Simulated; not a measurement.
Values are calculated unless marked as measured or tabulated.
Species: Fl I. Configuration: [Rn] 5f14 6d10 7s2 7p2 (a chosen configuration; the ground configuration is not known).

Level of theory: scalar-relativistic Kohn-Sham, RPBE, spin-polarised, spherical densities, point nucleus; open shells are filled with parallel spins first (spin-orbit coupling, left out, can overturn this in heavy ions) (a radial shooting solver on a logarithmic mesh with Libxc functionals).

Energy parts (Ry):
part                        energy
total                  -98875.0336
kinetic                136474.5601
electron-nucleus      -268761.4643
Hartree                 34834.1364
exchange-correlation    -1422.2657

Orbitals (lengths in bohr, moments of r in powers of bohr):
| orbital | occ. | eigenvalue (Ry) | <r> |
|---|---|---|---|
| 1s up | 1 | -14988.15 | 0.009353 |
| 1s down | 1 | -14988.14 | 0.009353 |
| 2s up | 1 | -3081.754 | 0.03942 |
| 2s down | 1 | -3081.754 | 0.03942 |
| 2p up | 3 | -2257.897 | 0.04060 |
| 2p down | 3 | -2257.896 | 0.04060 |
| 3s up | 1 | -828.9525 | 0.1035 |
| 3s down | 1 | -828.9521 | 0.1035 |
| 3p up | 3 | -610.3804 | 0.1145 |
| 3p down | 3 | -610.3800 | 0.1145 |
| 3d up | 5 | -487.8157 | 0.1060 |
| 3d down | 5 | -487.8154 | 0.1060 |
| 4s up | 1 | -239.0444 | 0.2208 |
| 4s down | 1 | -239.0439 | 0.2208 |
| 4p up | 3 | -168.6536 | 0.2511 |
| 4p down | 3 | -168.6531 | 0.2511 |
| 4d up | 5 | -122.0613 | 0.2595 |
| 4d down | 5 | -122.0608 | 0.2595 |
| 4f up | 7 | -79.46790 | 0.2459 |
| 4f down | 7 | -79.46739 | 0.2459 |
| 5s up | 1 | -63.26888 | 0.4347 |
| 5s down | 1 | -63.26791 | 0.4347 |
| 5p up | 3 | -39.83469 | 0.5084 |
| 5p down | 3 | -39.83384 | 0.5084 |
| 5d up | 5 | -22.75455 | 0.5720 |
| 5d down | 5 | -22.75336 | 0.5720 |
| 5f up | 7 | -7.20746 | 0.6727 |
| 5f down | 7 | -7.20579 | 0.6727 |
| 6s up | 1 | -12.10418 | 0.8773 |
| 6s down | 1 | -12.10152 | 0.8774 |
| 6p up | 3 | -5.67432 | 1.106 |
| 6p down | 3 | -5.67323 | 1.106 |
| 6d up | 5 | -1.25096 | 1.554 |
| 6d down | 5 | -1.23513 | 1.537 |
| 7s up | 1 | -1.17404 | 2.162 |
| 7s down | 1 | -1.11967 | 2.134 |
| 7p up | 2 | -0.26100 | 3.573 |
| 7p down | 0 | -0.17887 | 3.586 |

The highest occupied level is 7p up at -3.551 eV. Summed over all electrons, <r^2> = 93.21 bohr^2, which gives a Langevin (diamagnetic) susceptibility term of -73.8 x 10^-6 cm^3/mol. The density falls to 0.001 e/bohr^3 at r = 4.83 bohr.

The calculation behind this took 0.4 s of wall time on one thread of AMD EPYC 7R43. The host was shared with other jobs, which can slow a run.
